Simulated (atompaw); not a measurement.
**Pseudopotential generation for silver: PAW (atompaw), PBE, scalar-relativistic.**

```json
{"Element": "silver", "Generator": "atompaw 4.2.0.5", "Type": "PAW", "Functional": "PBE", "Relativity": "scalar-relativistic", "Frozen core": "[Ar] 3d10", "Valence charge": "19", "Reference configuration": "4s2 4p6 4d9 5s0 5p0 (charge +2)", "Partial waves": "4s (bound): rc 1.10 bohr; 5s (bound, empty): rc 1.85 bohr; 4p (bound): rc 1.70 bohr; 5p (bound, empty): rc 1.85 bohr; 4d (bound): rc 1.85 bohr; 4d channel at -1.65 Ry: rc 1.85 bohr", "Local potential": "bessel scheme, radius 1.25 bohr", "Core correction": "smooth core density matched at 1.00 bohr", "Augmentation charge": "gaussian compensation charge, radius 1.70 bohr; PAW radius 1.85 bohr; waves and projectors: custom rrkj gramschmidtortho"}
```

All-electron outer shells of the reference configuration (PBE, scalar-relativistic, ld1.x):

| shell | level (eV) | outermost node (bohr) | outermost maximum (bohr) |
| --- | --- | --- | --- |
| 3d | -381.25 | – | 0.27 |
| 4s | -117.60 | 0.44 | 0.82 |
| 4p | -80.98 | 0.44 | 0.87 |
| 4d | -28.89 | 0.43 | 1.03 |
| 5s | -20.79 | 1.09 | 2.23 |
| 5p | -14.35 | 1.22 | 2.68 |

Does the generator finish with these settings?

Yes, a potential is produced.

Estimate the cutoffs (Ry, on a coarse ladder) from which the occupation-weighted sum of valence levels, in a spherical-Bessel basis at the reference potential, stays within 10 and 1 mRy of its value at 400 Ry.

45 Ry and 80 Ry.

Does the potential have ghost states?

No extra level below or beside the all-electron valence levels (s, p, d, f tested).

Is the overlap operator S = 1 + Σ q|β⟩⟨β| positive definite (Bessel basis up to 400 Ry)?

Yes: its lowest eigenvalue is 0.39 (s channel).

Timing: the atompaw run behind this took 1.9 s of wall time on one thread (processor not recorded).
